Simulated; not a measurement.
Values are calculated unless marked as measured or tabulated.
Species: Sg+. Configuration: [Rn] 5f14 6d3 7s2 (the NIST ground configuration). Code: a radial shooting solver on a logarithmic mesh with Libxc functionals. Model: Dirac Kohn-Sham, Wu-Cohen GGA, spin-unpolarised, spherical densities, finite nucleus; open shells fill j = l - 1/2 first; Fermi nuclear charge, rms radius 5.97 fm (estimated from 0.836 A^(1/3) + 0.57 fm).

Normalised radial functions P(r) = r R(r) (large component), r in bohr:

r	6p1/2	5f7/2
0.0008829	0.0258	0.0000
0.001206	0.0331	0.0000
0.001648	0.0425	0.0000
0.002251	0.0551	0.0000
0.003076	0.0717	0.0000
0.004235	0.0942	0.0000
0.005786	0.1223	0.0000
0.007905	0.1561	0.0001
0.0108	0.1920	0.0004
0.01475	0.2201	0.0013
0.02016	0.2212	0.0039
0.02754	0.1677	0.0111
0.03762	0.0371	0.0297
0.05139	-0.1519	0.0736
0.07021	-0.2973	0.1643
0.09592	-0.2330	0.3198
0.131	0.0965	0.5174
0.1805	0.4108	0.6450
0.2465	0.2242	0.5018
0.3368	-0.3766	-0.0093
0.4601	-0.5727	-0.6947
0.6286	0.0932	-1.1341
0.8588	0.9129	-1.0968
1.173	1.0735	-0.7519
1.603	0.6729	-0.3852
2.19	0.2503	-0.1472
2.991	0.0530	-0.0400
4.087	0.0055	-0.0069
5.583	0.0002	-0.0006
7.627	0.0000	0.0000

6p1/2: eigenvalue -68.527 eV, 4 radial nodes at r = 0.0402, 0.121, 0.279, 0.609 bohr, <r> = 1.18 bohr, 90 % of the charge inside 1.69 bohr. 5f7/2: eigenvalue -35.948 eV, 1 radial node at r = 0.335 bohr, <r> = 0.877 bohr, 90 % of the charge inside 1.36 bohr.

Timing: the run behind this needed 0.21 s of wall time on one thread (processor not recorded).
